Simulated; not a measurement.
Results of a calculation; reference values are marked as such.
Species: Tc IV. Configuration: [Kr] 4d3 5s1 (not the ground configuration).

Level of theory: Dirac Kohn-Sham, Wu-Cohen GGA, spin-unpolarised, spherical densities, finite nucleus; open shells fill j = l - 1/2 first; Fermi nuclear charge, rms radius 4.4112 fm (a radial shooting solver on a logarithmic mesh with Libxc functionals).

Energy parts (eV):
total: -116556.792
kinetic: 121076.537
electron-nucleus: -280275.304
Hartree: 46089.306
exchange-correlation: -3447.331

Orbitals (lengths in bohr, moments of r in powers of bohr; <r^-3> diverges for s and p1/2; r(max) is where P^2 peaks):
| orbital | occ. | eigenvalue (eV) | <r^4> | r(max) | <1/r> | <r^-3> | small-component weight |
|---|---|---|---|---|---|---|---|
| 1s1/2 | 2 | -20890.26 | 6.524e-06 | 0.02229 | 44.70 | - | 2.46e-02 |
| 2s1/2 | 2 | -3011.118 | 0.001196 | 0.1263 | 10.20 | - | 5.07e-03 |
| 2p1/2 | 2 | -2780.162 | 0.0007910 | 0.09813 | 10.18 | - | 5.08e-03 |
| 2p3/2 | 4 | -2661.899 | 0.0008906 | 0.1020 | 9.668 | 2594 | 4.91e-03 |
| 3s1/2 | 2 | -554.1006 | 0.06043 | 0.3725 | 3.507 | - | 1.37e-03 |
| 3p1/2 | 2 | -465.2996 | 0.06191 | 0.3594 | 3.408 | - | 1.32e-03 |
| 3p3/2 | 4 | -445.5096 | 0.06828 | 0.3688 | 3.285 | 440.1 | 1.27e-03 |
| 3d3/2 | 4 | -288.2035 | 0.06878 | 0.3096 | 3.103 | 65.03 | 1.15e-03 |
| 3d5/2 | 6 | -284.3974 | 0.07098 | 0.3123 | 3.071 | 61.84 | 1.14e-03 |
| 4s1/2 | 2 | -108.1366 | 2.279 | 0.9449 | 1.314 | - | 3.29e-04 |
| 4p1/2 | 2 | -81.7462 | 3.260 | 0.9985 | 1.201 | - | 2.83e-04 |
| 4p3/2 | 4 | -78.6474 | 3.584 | 1.022 | 1.166 | 69.12 | 2.72e-04 |
| 4d3/2 | 3 | -38.9121 | 10.94 | 1.209 | 0.8987 | 6.523 | 1.72e-04 |
| 4d5/2 | 0 | -38.5389 | 11.27 | 1.219 | 0.8910 | 6.184 | 1.70e-04 |
| 4f5/2 | 0 | -11.0234 | 430.2 | 3.170 | 0.3304 | 0.08941 | 2.49e-05 |
| 4f7/2 | 0 | -11.0209 | 430.8 | 3.171 | 0.3302 | 0.08904 | 2.48e-05 |
| 5s1/2 | 1 | -29.5390 | 74.60 | 2.325 | 0.5157 | - | 7.18e-05 |
| 5p1/2 | 0 | -23.1108 | 128.1 | 2.631 | 0.4500 | - | 5.73e-05 |
| 5p3/2 | 0 | -22.6181 | 137.9 | 2.685 | 0.4406 | 11.07 | 5.56e-05 |
| 5d3/2 | 0 | -13.8859 | 473.8 | 3.724 | 0.3279 | 1.053 | 3.54e-05 |
| 5d5/2 | 0 | -13.8253 | 481.8 | 3.744 | 0.3265 | 1.007 | 3.52e-05 |

The highest occupied level is 5s1/2 at -29.539 eV. The configuration is held as typed, so some empty levels lie below it. Summed over all electrons, <r^2> = 29.92 bohr^2, which gives a Langevin (diamagnetic) susceptibility term of -23.7 x 10^-6 cm^3/mol. The electron density at the nucleus is 1.001e+05 e/bohr^3. The density falls to 0.001 e/bohr^3 at r = 3.71 bohr.

The calculation behind this took 0.17 s (wall time) on one thread of Arm Neoverse N1. The host was shared with other jobs, which can slow a run.
